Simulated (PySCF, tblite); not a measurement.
Isomers of C5H3PS. Level: GFN2-xTB in tblite, geometry and Hessian alike; calculated harmonic values, unscaled, isolated species. Against measured fundamentals such values can be off by several per cent, at times by over 20. One conformer each.

Electronic energies: PBE0/pcSseg-1 single points on the GFN2-xTB geometries (PySCF, gas phase).

```csv
SMILES,"electronic energy, lowest = 0 (kJ/mol)"
C#Cc1pccs1,76.0
C#Cc1cpcs1,79.9
P#Cc1cccs1,0.0
P#Cc1ccsc1,5.2
```

Q: How do GFN2-xTB zero-point energies change the relative energies?

A: 
| SMILES | ZPE (kJ/mol) | of it from modes above 1550 cm⁻¹ | electronic (kJ/mol) | with ZPE, lowest = 0 (kJ/mol) | lowest mode (cm⁻¹) | rings |
| --- | --- | --- | --- | --- | --- | --- |
| P#Cc1cccs1 | 159.7 | 66.7 | 0.0 | 0.0 | 98 | 1 |
| P#Cc1ccsc1 | 159.8 | 67.0 | 5.2 | 5.2 | 99 | 1 |
| C#Cc1pccs1 | 152.8 | 70.7 | 76.0 | 69.1 | 123 | 1 |
| C#Cc1cpcs1 | 152.7 | 70.8 | 79.9 | 72.9 | 124 | 1 |

The zero-point energies span 7.1 kJ/mol, from `C#Cc1cpcs1` to `P#Cc1ccsc1`. The order is unchanged.

Q: And how do the electronic energies of GFN2-xTB itself compare?

A: `P#Cc1cccs1` 0.0; `P#Cc1ccsc1` 7.7; `C#Cc1pccs1` 75.6; `C#Cc1cpcs1` 77.8 kJ/mol, lowest = 0. Against the energies above, taken from the same isomer `P#Cc1cccs1`, the largest difference is 2.5 kJ/mol.

Q: What do entropy and thermal enthalpy add at 298.15 K and 1 bar (rigid rotor, harmonic oscillator, one conformer each)?

A: 
```csv
SMILES,point group,symmetry number,S (J/(mol K)),H − H(0) (kJ/mol),ZPE + H − H(0) − TS (kJ/mol)
P#Cc1cccs1,Cs,1,343.2,19.32,76.7
P#Cc1ccsc1,Cs,1,343.2,19.30,76.7
C#Cc1pccs1,Cs,1,347.1,20.64,69.9
C#Cc1cpcs1,Cs,1,346.8,20.56,69.9
```

Wall times with 10 atoms in the input, where recorded: PBE0/pcSseg-1 NMR shielding in PySCF (4 runs), 12 to 18 s each. They ran on one thread of Arm Neoverse V1 or Intel Xeon 6975P-C (where recorded). The times give a sense of scale. Some hosts were shared, so the times are rough.
